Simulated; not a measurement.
Results of a calculation; reference values are marked as such.
All-electron atom: Hs II in [Rn] 5f14 6d5 7s2.

Code: a radial shooting solver on a logarithmic mesh with Libxc functionals. Model: scalar-relativistic Kohn-Sham, PBE, spin-unpolarised, spherical densities, point nucleus; hard spherical wall at 6 bohr.

Energy parts (eV):
total: -1159874.60
kinetic: 1509517.80
electron-nucleus: -3068502.78
Hartree: 416455.69
exchange-correlation: -17345.32

Orbitals (lengths in bohr, moments of r in powers of bohr; r(max) is where P^2 peaks):
[
 {"orbital": "1s", "occ.": "2", "eigenvalue (eV)": "-175171.3", "<r^2>": "0.0001580", "r(max)": "0.005744", "<1/r>": "173.9", "<r>": "0.01044"},
 {"orbital": "2s", "occ.": "2", "eigenvalue (eV)": "-35039.57", "<r^2>": "0.002312", "r(max)": "0.03662", "<1/r>": "40.92", "<r>": "0.04386"},
 {"orbital": "2p", "occ.": "6", "eigenvalue (eV)": "-26832.09", "<r^2>": "0.002341", "r(max)": "0.03347", "<1/r>": "29.84", "<r>": "0.04359"},
 {"orbital": "3s", "occ.": "2", "eigenvalue (eV)": "-9291.465", "<r^2>": "0.01500", "r(max)": "0.1055", "<1/r>": "14.66", "<r>": "0.1142"},
 {"orbital": "3p", "occ.": "6", "eigenvalue (eV)": "-7093.521", "<r^2>": "0.01764", "r(max)": "0.1133", "<1/r>": "11.65", "<r>": "0.1232"},
 {"orbital": "3d", "occ.": "10", "eigenvalue (eV)": "-5687.301", "<r^2>": "0.01498", "r(max)": "0.09361", "<1/r>": "10.55", "<r>": "0.1133"},
 {"orbital": "4s", "occ.": "2", "eigenvalue (eV)": "-2599.937", "<r^2>": "0.06728", "r(max)": "0.2340", "<1/r>": "6.402", "<r>": "0.2441"},
 {"orbital": "4p", "occ.": "6", "eigenvalue (eV)": "-1889.383", "<r^2>": "0.08398", "r(max)": "0.2598", "<1/r>": "5.268", "<r>": "0.2720"},
 {"orbital": "4d", "occ.": "10", "eigenvalue (eV)": "-1353.685", "<r^2>": "0.09056", "r(max)": "0.2624", "<1/r>": "4.726", "<r>": "0.2808"},
 {"orbital": "4f", "occ.": "14", "eigenvalue (eV)": "-841.0575", "<r^2>": "0.08289", "r(max)": "0.2220", "<1/r>": "4.376", "<r>": "0.2679"},
 {"orbital": "5s", "occ.": "2", "eigenvalue (eV)": "-651.8378", "<r^2>": "0.2641", "r(max)": "0.4692", "<1/r>": "3.007", "<r>": "0.4860"},
 {"orbital": "5p", "occ.": "6", "eigenvalue (eV)": "-418.8855", "<r^2>": "0.3521", "r(max)": "0.5348", "<1/r>": "2.477", "<r>": "0.5602"},
 {"orbital": "5d", "occ.": "10", "eigenvalue (eV)": "-227.7438", "<r^2>": "0.4597", "r(max)": "0.5904", "<1/r>": "2.104", "<r>": "0.6369"},
 {"orbital": "5f", "occ.": "14", "eigenvalue (eV)": "-52.4861", "<r^2>": "0.7541", "r(max)": "0.6696", "<1/r>": "1.628", "<r>": "0.8010"},
 {"orbital": "6s", "occ.": "2", "eigenvalue (eV)": "-115.1772", "<r^2>": "1.161", "r(max)": "0.9494", "<1/r>": "1.327", "<r>": "1.021"},
 {"orbital": "6p", "occ.": "6", "eigenvalue (eV)": "-56.5528", "<r^2>": "1.867", "r(max)": "1.159", "<1/r>": "1.012", "<r>": "1.290"},
 {"orbital": "6d", "occ.": "5", "eigenvalue (eV)": "-13.7630", "<r^2>": "4.361", "r(max)": "1.572", "<1/r>": "0.6576", "<r>": "1.945"},
 {"orbital": "6f", "occ.": "0", "eigenvalue (eV)": "5.3252", "<r^2>": "13.62", "r(max)": "3.661", "<1/r>": "0.3147", "<r>": "3.571"},
 {"orbital": "7s", "occ.": "2", "eigenvalue (eV)": "-15.4605", "<r^2>": "7.193", "r(max)": "2.269", "<1/r>": "0.4934", "<r>": "2.545"},
 {"orbital": "7p", "occ.": "0", "eigenvalue (eV)": "-5.9540", "<r^2>": "11.35", "r(max)": "3.078", "<1/r>": "0.3766", "<r>": "3.230"},
 {"orbital": "7d", "occ.": "0", "eigenvalue (eV)": "3.9118", "<r^2>": "14.87", "r(max)": "4.051", "<1/r>": "0.3570", "<r>": "3.673"}
]

The highest occupied level is 6d at -13.763 eV. The pressure on the wall is 1.35 GPa. The density falls to 0.001 e/bohr^3 at r = 4.26 bohr.

Run time: the calculation behind this needed 0.24 s on one thread (processor not recorded).
